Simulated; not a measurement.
C₄H₇Cu⁺, that is Cu(C2H4)(vinyl) with one electron fewer. Charge 1, multiplicity 2. Geometry r2SCAN-D4/def2-SVP, that of the neutral singlet; atoms count from 1.

```xyz
12

Cu    0.0697   -0.3022   -0.0048
C    -1.4872   -1.1573   -1.0296
C    -0.4595   -0.8821   -1.8999
H    -1.6056   -2.1519   -0.5835
H    -2.3253   -0.4625   -0.8985
H    -0.4444    0.0414   -2.4909
H     0.2746   -1.6484   -2.1758
C     1.0803    0.4234    1.4237
C     1.0571    1.7283    1.7696
H     1.7481   -0.1983    2.0471
H     0.4401    2.4698    1.2413
H     1.6521    2.1398    2.6013
```

Estimate the Mulliken populations from the PBE0/def2-TZVP orbitals of the program.


```tsv
atom	charge (e)	spin (α − β)	d electrons
Cu1	0.16	0.51	9.67
C2	-0.17	-0.01	–
C3	-0.17	-0.01	–
H4	0.21	0.00	–
H5	0.21	0.00	–
H6	0.21	0.00	–
H7	0.21	0.00	–
C8	0.03	0.43	–
C9	-0.31	-0.09	–
H10	0.21	0.05	–
H11	0.19	0.03	–
H12	0.22	0.07	–
```
Mulliken values depend strongly on the basis.

Where does the spin sit?

Summed by element: Cu 0.51, C 0.33, H 0.16, of 1 unpaired in all. Largest on single atoms: Cu1 0.51, C8 0.43, C9 -0.09.

And the Mayer bond orders between heavy atoms (over 0.3)?

Cu1–C2 0.50 (2.05 Å); Cu1–C3 0.50 (2.05 Å); Cu1–C8 0.70 (1.89 Å); C2–C3 1.46 (1.37 Å); C8–C9 2.00 (1.35 Å).
